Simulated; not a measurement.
Rh(trop)3 (C21H15O6Rh) was relaxed with r2SCAN-D4 (def2-SVP) in these states: neutral singlet, neutral triplet. The geometries follow in no particular order.

In the def2 sets Rh takes a core potential; there is no spin–orbit coupling. Single mean-field runs in def2-SVP are fitted with def2-universal-jkfit.

A:

```xyz
43

Rh   -0.0039   -0.0002    0.0013
O     0.6787   -1.8853   -0.0293
C     0.6136   -2.4721    1.1178
C     1.0625   -3.8098    1.2022
C     1.1228   -4.6805    2.2870
C     0.7476   -4.4789    3.6192
C     0.2090   -3.3119    4.1710
C    -0.0837   -2.0924    3.5662
C     0.0688   -1.6678    2.2266
O    -0.2973   -0.4670    1.9290
H     1.4163   -4.1893    0.2377
H     1.5258   -5.6727    2.0545
H     0.8902   -5.3225    4.3013
H    -0.0190   -3.3570    5.2419
H    -0.5062   -1.3083    4.2034
O     0.2329    0.3306   -1.9620
C    -0.7808   -0.0387   -2.6694
C    -0.7213    0.1663   -4.0668
C    -1.6394   -0.1367   -5.0688
C    -2.9002   -0.7351   -4.9771
C    -3.5368   -1.1745   -3.8117
C    -3.1033   -1.1335   -2.4892
C    -1.9039   -0.6394   -1.9273
O    -1.7614   -0.7153   -0.6473
H     0.2163    0.6404   -4.3760
H    -1.3191    0.1382   -6.0801
H    -3.4458   -0.8740   -5.9153
H    -4.5279   -1.6200   -3.9538
H    -3.7792   -1.5406   -1.7298
O     1.7349    0.8304    0.5544
C     1.6566    2.1042    0.7435
C     2.8271    2.7851    1.1490
C     3.0472    4.1344    1.4128
C     2.1605    5.2145    1.3550
C     0.8066    5.1699    1.0064
C     0.0155    4.0843    0.6400
C     0.3339    2.7129    0.5130
O    -0.6085    1.9047    0.1621
H     3.6815    2.1091    1.2609
H     4.0727    4.3802    1.7108
H     2.5686    6.1974    1.6092
H     0.2828    6.1323    1.0212
H    -1.0348    4.2887    0.4067
```

B:

Cartesian coordinates in Å:
```
Rh -0.0089 -0.0086 0.0045
O -1.2163 -0.0195 1.5717
C -2.1203 -0.9679 1.4782
C -3.0591 -1.0305 2.6042
C -4.0956 -1.9091 2.7865
C -4.5431 -2.9769 1.9539
C -4.0121 -3.4058 0.7018
C -2.9524 -2.9141 -0.0157
C -2.0764 -1.7889 0.3302
O -1.1399 -1.5327 -0.5545
H -2.8704 -0.2650 3.3614
H -4.6690 -1.7737 3.7109
H -5.4047 -3.5399 2.3237
H -4.5331 -4.2563 0.2470
H -2.6890 -3.3846 -0.9666
O 1.1589 1.4744 0.6959
C 2.1173 1.0651 1.4557
C 2.9984 2.0313 1.9929
C 4.0972 1.8867 2.8350
C 4.6510 0.7299 3.3941
C 4.2048 -0.5835 3.2184
C 3.1360 -1.0695 2.4691
C 2.1910 -0.3900 1.6694
O 1.3002 -1.0971 1.0559
H 2.7434 3.0479 1.6754
H 4.5989 2.8251 3.0971
H 5.5255 0.8677 4.0370
H 4.7783 -1.3525 3.7480
H 2.9740 -2.1525 2.4752
O -1.1440 1.1944 -1.1213
C -0.6858 1.3746 -2.3161
C -1.4396 2.1814 -3.1965
C -1.1913 2.5618 -4.5132
C -0.1135 2.2493 -5.3472
C 0.9919 1.4533 -5.0279
C 1.2980 0.7865 -3.8451
C 0.5919 0.7099 -2.6228
O 1.1026 0.0057 -1.6706
H -2.3602 2.5536 -2.7348
H -1.9616 3.2031 -4.9563
H -0.1371 2.6716 -6.3563
H 1.7324 1.3309 -5.8265
H 2.2318 0.2148 -3.8218
```

**Question.** Judge from the bond lengths which geometry belongs to which state (an estimate).

**Answer.** A is the neutral singlet (C3–C9 1.474 Å, C3–C4 1.414 Å, C8–C9 1.414 Å); B is the neutral triplet (C3–C9 1.412 Å, C3–C4 1.467 Å, C8–C9 1.467 Å).

The restricted singlet is unstable towards broken spin symmetry in Hartree–Fock (as tested in another run); at r2SCAN-D4/def2-SVP this wasn't settled. At PBE0-D4/def2-TZVP a singlet lies 1.89 eV below the neutral triplet.

Timing: of two timed runs behind this (r2SCAN-D4/def2-SVP relaxation; inputs of 43 atoms), the shorter took 31 s of wall time and the longer 44 s, on one NVIDIA H100 GPU, with 2 threads of AMD EPYC 7R13. Launch command: `dft run in.yaml --threads 2 --pin off --events-out ev --progress --plain --max-ram 22528MiB --backend cuda --devices 0, --max-vram 18GiB`. The hosts and some GPUs were shared with other jobs. The program was a development build.
